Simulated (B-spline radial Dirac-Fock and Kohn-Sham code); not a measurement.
**Md: scattering cross sections and density moments**

System: neutral mendelevium in the configuration [Rn] 5f13 6d2 (an excited configuration).

Method: Dirac-Fock densities. Computed with a radial atomic solver.

| Property | Result |
| --- | --- |
| Sum of ⟨r⟩ | 59.69 bohr |
| Sum of ⟨r²⟩ | 106.8 bohr² |
| Sum of ⟨1/r⟩ | 938.80 per bohr |
| Langevin diamagnetic susceptibility | -84.6 × 10⁻⁶ cm³/mol |
| Lamb shielding (α²/3)Σ⟨1/r⟩ | 16660 ppm |

Coherent scattering is the Thomson cross section weighted by f₀², without anomalous dispersion; incoherent scattering is Klein-Nishina weighted by S. The Lamb formula is the non-relativistic shielding expression. Electron correlation is left out.

```tsv
hν (keV)	coherent (b)	incoherent (b)	incoherent per electron (b)
1	6519	1.620	0.0160
2	6017	3.925	0.0389
5	4369	10.18	0.101
10	2680	17.93	0.178
30	795.0	33.11	0.328
50	386.7	38.39	0.380
100	128.3	40.74	0.403
200	39.09	37.34	0.370
```
